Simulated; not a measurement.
# Nudged elastic band run: AlH$_{6}$NOSi

Input:

```yaml
crystal:
  periodic: [false, false, false]
  atoms:
    - { symbol: "N", position_ang: [-0.599233, 1.164929, -1.476483] }
    - { symbol: Al, position_ang: [0.357079, 0.10403, -0.520719] }
    - { symbol: O, position_ang: [1.841751, -0.271363, -1.235066] }
    - { symbol: Si, position_ang: [-0.370708, -0.663473, 1.498428] }
    - { symbol: H, position_ang: [-0.323418, 1.545955, -2.387552] }
    - { symbol: H, position_ang: [-1.532214, 1.515332, -1.237243] }
    - { symbol: H, position_ang: [2.340903, -0.891865, -0.625101] }
    - { symbol: H, position_ang: [-0.023427, -2.03584, 1.730874] }
    - { symbol: H, position_ang: [-1.793814, -0.585398, 1.655069] }
    - { symbol: H, position_ang: [0.186279, 0.066493, 2.600794] }
basis:
  gaussian: { orbitals: STO-3G }
hamiltonian:
  xc: { name: BHLYP }
  dispersion: d4
neb:
  order_check: false
  images: 7
  f_tol: 0.03
  max_iterations: 41
  final_atoms:
    - { symbol: "N", position_ang: [-0.61932651, 1.12443504, -1.49956806] }
    - { symbol: Al, position_ang: [0.36365184, 0.11751186, -0.51297412] }
    - { symbol: O, position_ang: [1.87752496, -0.19906937, -1.19404893] }
    - { symbol: Si, position_ang: [-0.3728343, -0.66632635, 1.4966904] }
    - { symbol: H, position_ang: [-1.57033169, 1.43751701, -1.28076072] }
    - { symbol: H, position_ang: [-0.34498974, 1.5044804, -2.41160877] }
    - { symbol: H, position_ang: [2.39163172, -0.78998785, -0.56714435] }
    - { symbol: H, position_ang: [-0.19284737, -2.08231825, 1.64032756] }
    - { symbol: H, position_ang: [-1.76693033, -0.42099144, 1.7247288] }
    - { symbol: H, position_ang: [0.31764943, -0.07645107, 2.60735919] }
  initial_path:
    images:
      - { positions_ang: [[-0.599233, 1.164929, -1.476483], [0.357079, 0.10403, -0.520719], [1.841751, -0.271363, -1.235066], [-0.370708, -0.663473, 1.498428], [-0.323418, 1.545955, -2.387552], [-1.532214, 1.515332, -1.237243], [2.340903, -0.891865, -0.625101], [-0.023427, -2.03584, 1.730874], [-1.793814, -0.585398, 1.655069], [0.186279, 0.066493, 2.600794]] }
      - { positions_ang: [[-0.65501968, 1.17567508, -1.46234418], [0.34948372, 0.14940141, -0.46500664], [1.9001628, -0.15975867, -1.11278839], [-0.37846841, -0.68491239, 1.53734944], [-0.53567299, 1.30580202, -2.34011204], [-1.20863204, 1.63242301, -1.41609003], [2.30535657, -0.83009272, -0.79052189], [-0.06376761, -2.07377721, 1.69140754], [-1.82440396, -0.56506274, 1.6969591], [0.1941596, -0.00089779, 2.66414809]] }
      - { positions_ang: [[-0.71080636, 1.18642116, -1.44820536], [0.34188845, 0.19477282, -0.40929428], [1.95857461, -0.04815433, -0.99051078], [-0.38622881, -0.70635179, 1.57627088], [-0.74792799, 1.06564904, -2.29267207], [-0.88505009, 1.74951402, -1.59493706], [2.26981014, -0.76832044, -0.95594278], [-0.10410823, -2.11171443, 1.65194108], [-1.85499392, -0.54472747, 1.73884919], [0.20204021, -0.06828858, 2.72750219]] }
      - { positions_ang: [[-0.76659305, 1.19716724, -1.43406654], [0.33429317, 0.24014423, -0.35358192], [2.01698641, 0.06345, -0.86823317], [-0.39398922, -0.72779118, 1.61519231], [-0.96018298, 0.82549606, -2.24523211], [-0.56146813, 1.86660503, -1.77378409], [2.23426372, -0.70654816, -1.12136368], [-0.14444884, -2.14965164, 1.61247461], [-1.88558389, -0.52439221, 1.78073929], [0.20992081, -0.13567936, 2.79085628]] }
      - { positions_ang: [[-0.82237973, 1.20791331, -1.41992772], [0.32669789, 0.28551564, -0.29786955], [2.07539821, 0.17505434, -0.74595556], [-0.40174963, -0.74923058, 1.65411375], [-1.17243797, 0.58534307, -2.19779215], [-0.23788618, 1.98369604, -1.95263112], [2.19871729, -0.64477588, -1.28678457], [-0.18478946, -2.18758885, 1.57300815], [-1.91617385, -0.50405695, 1.82262939], [0.21780141, -0.20307015, 2.85421037]] }
      - { positions_ang: [[-0.77161643, 1.18704375, -1.4398378], [0.33593638, 0.24351469, -0.3516457], [2.0259299, 0.08152341, -0.8579789], [-0.3945208, -0.72850452, 1.61475791], [-1.2719114, 0.79838656, -1.96853429], [-0.26466207, 1.86389213, -2.06737553], [2.2469459, -0.68107887, -1.10687451], [-0.18680394, -2.1612712, 1.589838], [-1.87886297, -0.48329057, 1.79815424], [0.24276342, -0.17141538, 2.79249758]] }
      - { positions_ang: [[-0.72085312, 1.16617418, -1.45974789], [0.34517487, 0.20151375, -0.40542184], [1.97646159, -0.01200752, -0.97000224], [-0.38729196, -0.70777846, 1.57540207], [-1.37138483, 1.01143004, -1.73927643], [-0.29143796, 1.74408822, -2.18211994], [2.2951745, -0.71738186, -0.92696446], [-0.18881841, -2.13495355, 1.60666786], [-1.84155209, -0.46252419, 1.77367909], [0.26772542, -0.13976061, 2.73078478]] }
      - { positions_ang: [[-0.67008982, 1.14530461, -1.47965797], [0.35441335, 0.15951281, -0.45919798], [1.92699327, -0.10553844, -1.08202558], [-0.38006313, -0.68705241, 1.53604624], [-1.47085826, 1.22447353, -1.51001858], [-0.31821385, 1.62428431, -2.29686436], [2.34340311, -0.75368485, -0.7470544], [-0.19083289, -2.1086359, 1.62349771], [-1.80424121, -0.44175781, 1.74920394], [0.29268743, -0.10810584, 2.66907199]] }
      - { positions_ang: [[-0.61932651, 1.12443504, -1.49956806], [0.36365184, 0.11751186, -0.51297412], [1.87752496, -0.19906937, -1.19404893], [-0.3728343, -0.66632635, 1.4966904], [-1.57033169, 1.43751701, -1.28076072], [-0.34498974, 1.5044804, -2.41160877], [2.39163172, -0.78998785, -0.56714435], [-0.19284737, -2.08231825, 1.64032756], [-1.76693033, -0.42099144, 1.7247288], [0.31764943, -0.07645107, 2.60735919]] }
```

Command:

```bash
$ dft run input.yaml --threads 1 --pin off --max-ram 2048MiB --backend cpu --events-out ev --progress --plain --runs-dir out
```

Output, in part (warnings, iteration lines, the closing report on the highest movable image, with atoms numbered from 0):

```
NEB end point (image 0): max|allowed force component| = 7.005e-3 eV/Å (the criterion of neb.relax_end_points is 1.000e-2)
NEB end point (image 8): max|allowed force component| = 1.301e-2 eV/Å (the criterion of neb.relax_end_points is 1.000e-2)
NEB iter   1: max|band force component| = 8.810e1 eV/Å  barrier→ = 17.1933 eV  barrier← = 17.1932 eV  Δτ_max = 0.1995 Å  (188 SCF iters)
NEB iter   2: max|band force component| = 2.373e1 eV/Å  barrier→ = 4.4783 eV  barrier← = 4.4781 eV  Δτ_max = 0.2000 Å  (187 SCF iters)
NEB iter   3: max|band force component| = 1.301e1 eV/Å  barrier→ = 1.9982 eV  barrier← = 1.9980 eV  Δτ_max = 0.1939 Å  (189 SCF iters)
NEB iter   4: max|band force component| = 5.048e0 eV/Å  barrier→ = 0.6739 eV  barrier← = 0.6737 eV  Δτ_max = 0.1989 Å  (196 SCF iters)
NEB iter   5: max|band force component| = 5.387e0 eV/Å  barrier→ = 0.9391 eV  barrier← = 0.9390 eV  Δτ_max = 0.0988 Å  (184 SCF iters)
NEB iter   6: max|band force component| = 2.348e0 eV/Å  barrier→ = 0.6081 eV  barrier← = 0.6080 eV  Δτ_max = 0.1913 Å  (177 SCF iters)
NEB iter   7: max|band force component| = 1.257e0 eV/Å  barrier→ = 0.4498 eV  barrier← = 0.4496 eV  Δτ_max = 0.0540 Å  (181 SCF iters)
NEB iter   8: max|band force component| = 2.448e-1 eV/Å  barrier→ = 0.4414 eV  barrier← = 0.4413 eV  CI = image 4  Δτ_max = 0.0500 Å  (177 SCF iters)
NEB iter   9: max|band force component| = 1.383e-1 eV/Å  barrier→ = 0.4400 eV  barrier← = 0.4399 eV  CI = image 4  Δτ_max = 0.0265 Å  (177 SCF iters)
NEB iter  10: max|band force component| = 7.421e-2 eV/Å  barrier→ = 0.4393 eV  barrier← = 0.4392 eV  CI = image 4  Δτ_max = 0.0126 Å  (169 SCF iters)
NEB iter  11: max|band force component| = 4.120e-2 eV/Å  barrier→ = 0.4391 eV  barrier← = 0.4390 eV  CI = image 4  Δτ_max = 0.0110 Å  (138 SCF iters)
NEB iter  12: max|band force component| = 2.332e-2 eV/Å  barrier→ = 0.4391 eV  barrier← = 0.4389 eV  CI = image 4  Δτ_max = 0.0000 Å  (292 SCF iters)
Total energy: -17890.21804670 eV, -657.4533867909 hartree
Atom 0 at    -0.824412     1.215765    -1.445715 Å, force    -0.004544     0.018537    -0.000429 eV/Å
Atom 1 at     0.235440     0.166365    -0.474105 Å, force     0.002828    -0.011064     0.013187 eV/Å
Atom 2 at     1.751886    -0.127151    -1.135191 Å, force    -0.001242     0.003525    -0.008553 eV/Å
Atom 3 at    -0.379285    -0.730270     1.533525 Å, force    -0.014455     0.006303    -0.004113 eV/Å
Atom 4 at    -1.013908     0.849345    -2.397197 Å, force     0.003031    -0.004427    -0.001886 eV/Å
Atom 5 at    -0.425077     2.156313    -1.624064 Å, force    -0.001922    -0.003831    -0.000974 eV/Å
Atom 6 at     2.279501    -0.724668    -0.527513 Å, force     0.001039    -0.003367     0.003313 eV/Å
Atom 7 at    -0.039738    -2.121089     1.632314 Å, force    -0.000498     0.000729     0.005132 eV/Å
Atom 8 at    -1.784299    -0.641407     1.804505 Å, force     0.017947    -0.005123    -0.003619 eV/Å
Atom 9 at     0.283090    -0.094404     2.636443 Å, force    -0.002184    -0.001281    -0.002059 eV/Å
Dipole moment:     0.263739    -0.087516    -0.057189 e Å
```

The run converged. A vibrational analysis at the climbing image gives one clearly imaginary mode, 341i cm⁻¹, and a faint second one (22i cm⁻¹) that may be numerical noise or a soft torsion: probably a first-order saddle point. Limits of this set-up: minimal basis.

Final band (atoms are numbered from 1 in the order of the input):

```tsv
image	path coordinate (Å)	energy (eV)	dihedral H5–N1–Al2–Si4 (°)
0	0.00	0.00	180
1	0.48	0.06	-167
2	0.96	0.23	-155
3	1.44	0.38	-141
4	1.92	0.44	-121
5	2.40	0.38	-98
6	2.88	0.23	-68
7	3.36	0.06	-31
8	3.84	0.00	0
```

Time of the run: 7.3 min on 1 thread of AMD EPYC (Zen 3) (shared host), peak memory 0.11 GiB.
